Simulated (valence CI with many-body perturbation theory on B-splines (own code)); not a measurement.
The numbers below are computed, except where a source is named.
## A CI+MBPT run for Lr³⁸⁺

Method: relativistic CI+MBPT: five valence electrons over a frozen Dirac-Fock core [Kr] 4d10 4f14, radial functions for each j: 6 s, 6 p, 5 d, 3 f, 1 g, with the one-electron correlation potential Σ1 (second order), the two-electron term Σ2, the three-electron term Σ3, Breit, model QED; selected single and double excitations, second order for the rest, scaled by the run's own slope (own B-spline code, finite nucleus).

Command, and the settings that its task file holds:

```sh
python run_cv.py task.json out
```

```
atom Lr  Z=103  mass_number=266  rms_radius_fm=5.9465
core [Kr] 4d10 4f14
valence 5s2 5p3
avg = 1
basis = S
breit = 1
cap = 10000
capref = 1200
cscale = 1
de = 0.0
dress = 0
eps = 2e-08
extrap = 1
h = 0.27
hh = 1
l2 = 3
lcore = 6
maxit = 60
n2 = 5
natural = 1
nlev = 21
nno = [3, 3, 3, 2, 1]
nroot = 26
nsp = [3, 3, 2, 1, 0]
pt2 = 1
qed = 1
rmax = 5.34
rpa = 1
s1 = 1
s2 = 1
s3 = 1
screen = 0
tol = 2e-05
whole = 1
```

It took 85 s on 1 thread of Arm Neoverse V1 (shared host).

Log. The first blocks belong to the next ion, which gives the ionisation energy. Fields: 2J, parity (1 odd), roots, reference size, generating configurations, candidates as configurations/state functions, variational space P, stored matrix elements, Davidson steps; e2 is the range of second-order energies in hartree. The first line gives the box (bohr), its intervals, the orbitals and the steps of their self-consistent field. Window is the range of levels sought, series limit the energy at which the first omitted orbital would enter, core excitation an estimate of the first excitation out of the core, left out the lowest levels not solved, and shifts from estimates the range by which levels moved from their first estimate, all in cm⁻¹.

```
rmax 5.3 intervals 59 orbitals 36 references ['5s2 5p3', '5s 5p4', '5s2 5p2 5d', '5s2 5p2 5f', '5p5'] scf 5 t 1.7
2J=0 par=0 roots 2 ref 16 generators 5 cand 2468/3820 P 720/999 nnz 0 it 0
2J=0 par=0 roots 2 ref 16 generators 9 cand 2920/4979 P 1099/1607 nnz 0 it 5
   second order: generators 18 cand 5014/8989 e2 -0.00002 -0.00001
reference levels 430, estimated 39, window 2250522 1/cm; series limit 4166021, core excitation 2813152
2J=3 par=1 roots 3 ref 47 generators 7 cand 4685/42080 P 934/3532 nnz 1.5e+06 it 4
2J=3 par=1 roots 3 ref 47 generators 16 cand 8730/96217 P 1957/9083 nnz 8.1e+06 it 5
   second order: generators 30 cand 10620/128521 e2 -0.00009 -0.00005
2J=3 par=0 roots 4 ref 61 generators 6 cand 4666/33647 P 835/3573 nnz 1.5e+06 it 5
2J=3 par=0 roots 4 ref 61 generators 21 cand 9833/102291 P 1902/9997 nnz 1e+07 it 5
   second order: generators 37 cand 14983/195620 e2 -0.00040 -0.00014
2J=5 par=1 roots 2 ref 44 generators 6 cand 5485/46196 P 809/3548 nnz 1.4e+06 it 4
2J=5 par=1 roots 2 ref 44 generators 18 cand 11938/162759 P 1817/9999 nnz 9.9e+06 it 5
   second order: generators 30 cand 13868/212872 e2 -0.00021 -0.00011
2J=1 par=1 roots 2 ref 30 generators 6 cand 4956/25736 P 1039/3539 nnz 1.4e+06 it 4
2J=1 par=1 roots 2 ref 30 generators 13 cand 8196/53126 P 2501/9912 nnz 8.2e+06 it 5
   second order: generators 26 cand 10672/77121 e2 -0.00008 -0.00004
2J=5 par=0 roots 4 ref 63 generators 5 cand 4182/34899 P 775/3583 nnz 1.5e+06 it 5
2J=5 par=0 roots 4 ref 63 generators 22 cand 11582/149237 P 1781/9992 nnz 9.9e+06 it 7
   second order: generators 35 cand 15281/249274 e2 -0.00075 -0.00035
2J=1 par=0 roots 3 ref 40 generators 6 cand 4962/28622 P 1075/3547 nnz 1.4e+06 it 4
2J=1 par=0 roots 3 ref 40 generators 18 cand 8669/54471 P 2560/9996 nnz 8.3e+06 it 6
   second order: generators 29 cand 13486/102761 e2 -0.00007 -0.00005
2J=7 par=0 roots 2 ref 46 generators 3 cand 3399/47911 P 662/3557 nnz 1.8e+06 it 4
2J=7 par=0 roots 2 ref 46 generators 16 cand 11754/151293 P 1456/9994 nnz 1.2e+07 it 5
   second order: generators 30 cand 14873/243167 e2 -0.00054 -0.00044
left out: unestimated 3283750, estimated 2544030, shifts from estimates -41 to 7
operators 6.5
```

The Davidson iterations converged.

The last digits are not significant, and no measured levels were compared; by estimate large intervals hold to a few tenths of a per cent, small ones and those within an open d or f shell to about a per cent. The list stops below the first excitations out of the core.

| Item | Value |
| --- | --- |
| Valence energy | -301.8213 hartree |
| Ionisation energy | 1398.2 eV (NIST: 1410 ± 70 eV (theoretical)) |
| Reference configurations for the orbitals | 5s2 5p3, 5s 5p4, 5s2 5p2 5d, 5s2 5p2 5f, 5p5 |
| Radial orbitals | 36 |
| Box radius | 5.34 bohr |
| Largest variational space | 9999 |
| Lowest levels | (5s^2 5p1/2^2 5p3/2) J=3/2 0.00, (5s^2 5p1/2^2 5d3/2) J=3/2 139.77, (5s^2 5p1/2 5p3/2^2) J=3/2 145.62, (5s^2 5p1/2 5p3/2^2) J=5/2 149.58, (5s^2 5p1/2 5p3/2^2) J=1/2 154.84, (5s^2 5p1/2^2 5d5/2) J=5/2 171.37, (5s 5p1/2^2 5p3/2^2) J=5/2 237.20, (5s 5p1/2^2 5p3/2^2) J=1/2 248.52, (5s 5p1/2^2 5p3/2^2) J=3/2 249.46 eV |

Levels are named by their leading jj configuration (3d3/2^4 stands for four electrons in 3d with j = 3/2), which in mixed levels can hold well under half, so a name can repeat and another be missing.
